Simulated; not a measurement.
Species: B₂H₆, charge 0, singlet. B2H6 (SMILES B.B).
B3LYP-D3(BJ)/def2-TZVP minimum from the program:
```xyz
8

B      0.8790     0.0024     0.0017
B     -0.8790    -0.0024    -0.0017
H     -0.0027     0.9741    -0.0040
H      1.4545     0.0082     1.0391
H      1.4585    -0.0002    -1.0335
H      0.0027    -0.9741     0.0040
H     -1.4585     0.0002     1.0335
H     -1.4545    -0.0082    -1.0391
```
Charge 0, spin multiplicity 1.

Property: atomisation energy (electronic, to ground-state atoms), in kcal/mol. Radicals and triplets start from unrestricted determinants; spin-orbit coupling is neglected. CBS(X,Y): correlation extrapolated as X^-3, Hartree-Fock from the larger set. A bracket is a step between two methods taken in the basis named. The functionals are non-relativistic, so their misses hold any scalar relativity. Double hybrids freeze cores in their MP2 part. '+ core + X2C': CCSD(T) terms for core correlation (cc-pwCVTZ) and scalar relativity (cc-pVTZ-DK). For partners of very few electrons the exact lower level stands in for a higher one.

CCSD(T)/CBS(cc-pVTZ,cc-pVQZ) + [CCSDT(Q) - CCSD(T)]/cc-pVTZ + core + X2C gives 607.3 kcal/mol.

How far off this value is PBE/def2-TZVPD, in which direction, and which of these levels come nearer: r2SCAN/def2-TZVPD, PBE0/def2-TZVPD, B2PLYP/def2-TZVPD, CCSD(T)/CBS(cc-pVTZ,cc-pVQZ) + core + X2C?

PBE gives 607.7 kcal/mol, 0.4 kcal/mol above it. Differences of the others: r2SCAN/def2-TZVPD 5.2; PBE0/def2-TZVPD -0.3; B2PLYP/def2-TZVPD -5.3; CCSD(T)/CBS(cc-pVTZ,cc-pVQZ) + core + X2C -0.2 kcal/mol. Nearer than PBE: PBE0/def2-TZVPD, CCSD(T)/CBS(cc-pVTZ,cc-pVQZ) + core + X2C.
